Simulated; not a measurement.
Gas-phase electronic energies from the program, PBE0-D4/def2-TZVP geometries. CCSD(T)/CBS adds triple-zeta CCSD(T) − MP2 to the extrapolated MP2 energy (def2 sets, frozen cores). DFT in def2-TZVPP. Each species was taken in one conformer, which may not be the lowest.

`Cl[SiH2]S[SiH2]Cl` + `NC[SiH3]` → `[SiH3]CN[SiH2]Cl` + `S[SiH2]Cl`  (ligand exchange at the Si–S bond)

CCSD(T)/CBS gives 0.0 kcal/mol.

(1) Another level gave -0.3 kcal/mol. Which?
A. HF/def2-TZVPP
B. CCSD/def2-TZVPP
C. PBE-D4/def2-TZVPP
D. ωB97X-V/def2-TZVPP

Largest T1 diagnostic among the species: 0.011.

Results:

(1) D. ωB97X-V -0.3, PBE-D4 1.4, CCSD/def2-TZVPP -1.6, HF/def2-TZVPP -3.2 kcal/mol.

In def2-TZVPP, CCSD(T) changes the Hartree–Fock value by +2.2 kcal/mol (the triples alone add +0.6 kcal/mol) and MP2 changes it by +3.2 kcal/mol. The D4 term adds +1.7 kcal/mol with B3LYP and +0.9 kcal/mol with PBE0; it sums over pairs of atoms, weighted by their polarisabilities, and B3LYP, whose exchange is more repulsive, gets the larger term.

B3LYP here is the variant with VWN-RPA as its local correlation; programs differ in this.

CCSD(T)/CBS has its own doubt, a few kJ/mol and more with outer-core shells, so smaller differences from it don't rank the levels.

Wall times of runs on species here (6 to 13 atoms): PBE-D4/def2-TZVPP single point (4 runs), 1.6 to 5 s each on 2 to 4 threads; PBE0-D4/def2-TZVP vibrational analysis (2 runs), 44 to 81 s each on 2 threads. They ran on various AMD EPYC and Arm Neoverse processors (where recorded). Some hosts were shared, so the times are rough. The program was a development build.
